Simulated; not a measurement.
System: PN, charge -1, doublet. PN- (parent SMILES N#P, doublet).
B3LYP-D3(BJ)/def2-TZVP minimum from the program:
```xyz
2

N      0.0000     0.0000    -1.0571
P      0.0000     0.0000     0.4933
```
Charge -1, spin multiplicity 2.

Total energies in aug-cc-pV(T+d)Z, 11 correlated electrons, 6 frozen orbitals. UHF or UKS for unpaired electrons; spin-orbit terms are left out. Cores are frozen in correlated methods. No relativity. The UHF reference of NP- (parent SMILES N#P, doublet) is spin-contaminated (<S^2> up to 0.38 over the pure value in the sets run). The spin of NP- (parent SMILES N#P, doublet) was assumed. The UHF solution used is a local minimum, not the lowest found: another lies at -395.18471 Eh, and CCSD on that one gives -395.53506 Eh.

```tsv
method	program	energy (Eh)	minus CCSDT(Q) (mEh)
HF	unnamed code	-395.17777	384.92
MP2	unnamed code	-395.50448	58.21
CCSD	unnamed code	-395.53494	27.75
CCSD(T)	unnamed code	-395.55860	4.09
CCSDT(Q)	unnamed code	-395.56269	0.00
```

Rough core times of the program's runs on a shared machine: CCSD(T) 2 min, CCSDT(Q) 20 min.
